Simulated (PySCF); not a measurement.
**Computed structure and properties of [RaOCl]−**

System: [RaOCl]− (singlet); start: template (Cs). Method: PySCF 2.14.0, RKS PBE0, Ra CRENBL with ECP78, O def2-SVP, Cl def2-SVP; non-relativistic Hamiltonian with scalar-relativistic core potentials where named; density fitting; no spin-orbit coupling.

Input of the relaxation:

```python
mol = gto.M(atom='''
Ra     0.23148     0.00000    -0.20240
O      2.14298     0.00000     0.65310
Cl    -2.47642     0.00000     1.00950''',
    basis={'Ra': 'CRENBL', 'O': 'def2-SVP', 'Cl': 'def2-SVP'},
    ecp={'Ra': 'CRENBL'},
    charge=-1, spin=0)
mf = dft.RKS(mol, xc='PBE0')
mf.grids.atom_grid = (50, 194)
mf = mf.density_fit()  # fitting sets: Ra AutoAux, O def2-universal-JKFIT, Cl def2-universal-JKFIT
mf.conv_tol = 1e-08; mf.max_cycle = 55
mf.kernel(dm0)  # dm0: converged density of the start geometry
# quasi-Newton relaxation in Cartesian coordinates to a largest gradient under 0.00045 Eh/bohr, steps kept in the point group
```

Run from Python with OMP_NUM_THREADS=2; the lines above give its settings. Where DIIS fails, smearing, a level shift and second-order steps follow.
It took 10 s on 2 threads of Arm Neoverse V1, with other jobs on the host, from the converged density of the start.

Course of the relaxation:

| step | energy above end (eV) | largest force component within the symmetry (eV/Å) |
| --- | --- | --- |
| 0 | 0.1501 | 1.773 |
| 1 | 0.0357 | 0.607 |
| 2 | 0.0072 | 0.173 |
| 3 | 0.0057 | 0.176 |
| 4 | 0.0010 | 0.079 |
| 5 | 0.0001 | 0.026 |
| 6 | 0.0000 | 0.022 |
| 7 | 0.0000 | 0.015 |

Relaxed geometry (Cs):

```xyz
3

Ra    0.2239    0.0000   -0.4283
O     2.0387    0.0000    0.7941
Cl   -2.3645    0.0000    1.0944
```

```csv
contact,Å
Ra1–O2 (O),2.188
Ra1–Cl3 (Cl),3.003
```

On the finer grid (75, 302):

- HOMO: -0.12 eV
- LUMO: 1.84 eV
- Dipole about the centre of mass: 8.89 D
- Set of Mulliken populations of Ra1 outside the core potential: s 2.12, p 6.32, d 1.17
- D3(BJ) dispersion energy (not in the energies): -0.044 eV

```tsv
atom	Mulliken (e)	Löwdin (e)	spin (e)
Ra1	0.39	0.10	0.00
O2	-0.78	-0.68	0.00
Cl3	-0.61	-0.42	0.00
```

The gap is small, and the closed shell wasn't tested for a lower spin-broken solution.

On the grid (50, 194), as all that follows. Harmonic modes: a minimum; lowest 64 cm⁻¹ (negative: unstable), highest 543 cm⁻¹, zero-point energy 0.050 eV.

Rigid scan of O along the line from its metal:

| distance to O2 (Å) | energy (eV) |
| --- | --- |
| 1.89 | 1.097 |
| 1.99 | 0.422 |
| 2.09 | 0.092 |
| 2.19 | 0.000 |
| 2.29 | 0.071 |
| 2.39 | 0.250 |
| 2.49 | 0.499 |
| 2.64 | 0.939 |

Taking off one Cl (charge -1, singlet; the rest: singlet) in vacuum, both parts rigid, costs 2.62 eV; the small basis without counterpoise inflates it.

Rigid scan of Cl along the line from its metal:

distance to Cl3 (Å), energy (eV) and a bar:
```
     2.70      0.287 #######
     2.80      0.111 ###
     2.90      0.024 #
     3.00      0.000 
     3.10      0.019 
     3.20      0.067 ##
     3.40      0.214 #####
     3.70      0.486 ############
     4.10      0.844 #####################
     4.60      1.219 ##############################
```

One start shape was tried, so this needn't be the lowest isomer.
